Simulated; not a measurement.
Reaction (redistribution): `CO[SiH2][O][GeH3]` + `[CH3][W]([NH2])(=[O])=[S]` → `C[SiH2][O][GeH3]` + `C[O][W]([NH2])(=[O])=[S]`

Gas-phase electronic energies from the program, PBE0-D4/def2-TZVP geometries. CCSD(T)/CBS is the MP2 limit (def2-TZVPP, def2-QZVPP) plus CCSD(T) − MP2 in def2-TZVPP, frozen cores. DFT in def2-TZVPP. B3LYP here is the variant with VWN-RPA as its local correlation; programs differ in this. Elements past krypton have def2 core potentials. For Ge, W outer-core shells are correlated without core-valence functions, which leaves a few kJ/mol of doubt a bond. Scalar relativity is left out up to krypton. One conformer a species, not always the lowest.

**Question.** Is it downhill or uphill in electronic energy at CCSD(T)/CBS, and by how much? (An estimate is asked.)

**Answer.** The calculation gave: Nearly level: ΔE = -0.02 eV.

**Question.** What do these levels give: r2SCAN-D4, PBE0-D4, B2PLYP, PBE, PBE0, B3LYP, HF/def2-TZVPP, SCS-MP2/def2-TZVPP, HF/def2-QZVPP, MP2/def2-QZVPP, SCS-MP2/def2-QZVPP, MP2/CBS(def2)? (Estimate.)

**Answer.** The program gave: r2SCAN-D4 -0.15, PBE0-D4 -0.13, B2PLYP -0.11, PBE -0.20, PBE0 -0.13, B3LYP -0.12, HF/def2-TZVPP 0.02, SCS-MP2/def2-TZVPP -0.03, HF/def2-QZVPP 0.03, MP2/def2-QZVPP -0.04, SCS-MP2/def2-QZVPP -0.02, MP2/CBS(def2) -0.04 eV.

Largest T1 diagnostic among the species: 0.022, so the coupled-cluster value is less sure than usual.

In def2-TZVPP, CCSD(T) changes the Hartree–Fock value by −0.05 eV (the triples alone add −0.04 eV) and MP2 changes it by −0.07 eV. From PBE to PBE0 (25 % exact exchange), in def2-TZVPP and without D4, ΔE moves by +0.07 eV.

Wall times of runs on species here (10 to 13 atoms): PBE0-D4/def2-TZVPP single point (4 runs), 2.1 to 3.4 s each on 2 to 4 threads, plus one NVIDIA H100 GPU for 2 of the runs; PBE0-D4/def2-TZVP vibrational analysis (3 runs), 77 s to 2.5 min each on 2 to 4 threads, plus one NVIDIA H100 GPU for one of the runs. They ran on AMD EPYC 7R13 or Arm Neoverse V2. The hosts and some GPUs were shared, so the times are rough. The program was a development build.
